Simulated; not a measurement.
The curium ion Cm+ inside a hard spherical wall (all orbitals vanish at R), configuration held at [Rn] 5f7 7s2 and not refilled when levels cross. Calculated with a radial shooting solver on a logarithmic mesh with Libxc functionals: scalar-relativistic Kohn-Sham, PBE, spin-polarised, spherical densities, point nucleus; open shells are filled with parallel spins first (spin-orbit coupling, left out, can overturn this in heavy ions). Eigenvalues in eV for spin up, with the zero of energy where the potential of the charges vanishes at infinity; a dash marks a level that is unbound or too diffuse for the functional's potential to be trusted. A positive occupied level is held by the wall or, in an anion where self-interaction has pushed it up, behind a barrier. The pressure on the wall is -dE/dV.

| R (bohr) | E (hartree) | kinetic (hartree) | e(6s) | e(6p) | e(5f) | e(7s) | e(6d, empty) | e(7p, empty) | pressure (GPa) |
|---|---|---|---|---|---|---|---|---|---|
| free | -31225.7283 | 37516.069 | -65.371 | -34.755 | -16.084 | -10.721 | -9.119 | -5.954 | 0 |
| 20 | -31225.7283 | 37516.069 | -65.371 | -34.755 | -16.084 | -10.721 | -9.119 | -5.954 | < 0.0001 |
| 12 | -31225.7283 | 37516.069 | -65.370 | -34.754 | -16.083 | -10.720 | -9.118 | -5.946 | 0.000283 |
| 8 | -31225.7244 | 37516.112 | -65.215 | -34.603 | -15.929 | -10.580 | -8.982 | -5.483 | 0.191 |
| 7 | -31225.7137 | 37516.202 | -64.944 | -34.342 | -15.659 | -10.293 | -8.733 | -4.771 | 0.900 |
| 4 | -31225.0350 | 37519.692 | -59.871 | -29.609 | -10.421 | 0.281 | -2.415 | 13.593 | 144 |
| 3.5 | -31224.2645 | 37523.321 | -56.469 | -26.291 | -6.675 | 9.848 | 2.665 | 27.797 | 440 |
| 1.5 | -31131.4600 | 37850.661 | 123.22 | 200.94 | 141.96 | 543.44 | 298.73 | 644.63 | 286000 |

Run times: 8 timed runs behind this took 0.44 to 0.54 s of wall time each (median 0.51 s), on one thread (processor not recorded).
